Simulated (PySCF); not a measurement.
Br4Hf (SMILES [Br][Hf]([Br])([Br])[Br]), singlet, geometry from GFN2-xTB (such geometries of metal compounds can be far from the true shape) (core potentials on Hf); DF-TPSS/def2-SVP run with PySCF.

This input is right and runs as meant.

Input for PySCF:
```python
from pyscf import gto, scf, dft

mol = gto.M(
    atom='''
Hf   -0.000000   -0.000000    0.000000
Br    1.956449   -0.567642   -1.435489
Br    0.757430    0.302432    2.354862
Br   -1.043284    2.111477   -0.814716
Br   -1.670594   -1.846267   -0.104657
''',
    basis='def2-svp',
    ecp={'Hf': 'def2-svp'},
    charge=0,
    spin=0,
    verbose=4,
)

mf = dft.RKS(mol)
mf.xc = 'tpss'
mf = mf.density_fit(auxbasis='def2-universal-jkfit')
mf.kernel()
```

It converges to -10343.36361 Eh.

Edit:
```diff
 mf = dft.RKS(mol)
-mf.xc = 'tpss'
+mf.functional = 'tpss'
 mf = mf.density_fit(auxbasis='def2-universal-jkfit')
```

### Question
What does the program do after this edit?

### Answer
The functional was set on a name that is no attribute, so the default LDA ran. The run ends without an error, but with the wrong result: -10329.41716 Eh against -10343.36361 Eh for the correct input (13.95 Eh). Signs: functional in use LDA,VWN in place of tpss.

Edit:
```diff
 mf = dft.RKS(mol)
-mf.xc = 'tpss'
-mf = mf.density_fit(auxbasis='def2-universal-jkfit')
+mf0 = mf
+mf = mf0.density_fit(auxbasis='def2-universal-jkfit')
+mf0.xc = 'tpss'
 mf.kernel()
```

### Question
What does the program do after this edit?

### Answer
xc was set on the first object after density_fit() had made a second one. The run ends without an error, but with the wrong result: -10329.41716 Eh against -10343.36361 Eh for the correct input (13.95 Eh). Signs: functional in use LDA,VWN in place of tpss.

Edit:
```diff
     spin=0,
+    max_memory=4,
 )
```

### Question
What does the program do after this edit?

### Answer
max_memory was typed in GB, but PySCF reads MB. The program accepts it and gives the same energy as the correct input, -10343.36361 Eh, so here the slip does no harm.

Edit:
```diff
 mf.xc = 'tpss'
+mf.max_cycles = 200
+mf.conv_tol = 1e-2
 mf = mf.density_fit(auxbasis='def2-universal-jkfit')
```

### Question
Predict the outcome of the edited job.

### Answer
mf.max_cycles is no attribute (max_cycle is), and conv_tol is loose. The run ends without an error and gives nearly the same energy, 26.2 µEh from the correct input's -10343.36361 Eh.
